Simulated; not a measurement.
C8H24N4Ti, SMILES C[N](C)[Ti]([N](C)C)([N](C)C)[N](C)C, multiplicity 1.

The structure is a stationary point at CAM-B3LYP-D3(BJ)/def2-SVP. The spin state was assumed, not searched. One conformer was computed; it need not be the lowest.

Two levels are set side by side: PBE-D3(BJ)/def2-SVP and CAM-B3LYP-D3(BJ)/def2-SVP. Each state was relaxed at each level; gas phase, no zero-point terms. Differences are taken from unrounded values.

```tsv
quantity	CAM-B3LYP-D3(BJ)	PBE-D3(BJ)	PBE-D3(BJ) minus CAM-B3LYP-D3(BJ)
ionisation energy, vertical (eV)	7.28	6.55	-0.73
ionisation energy, adiabatic (eV)	6.65	6.28	-0.37
ionisation energy, four-point λ (meV)	1230	544	-686
T1 energy, vertical (eV)	3.52	3.19	-0.33
T1 energy, adiabatic (eV)	2.13	2.22	0.09
T1 energy, four-point λ (meV)	2919	1935	-984
```

PBE spreads the added charge or spin over more of the molecule, so the geometry relaxes less. Differences between two approximate levels are no errors against the true value.
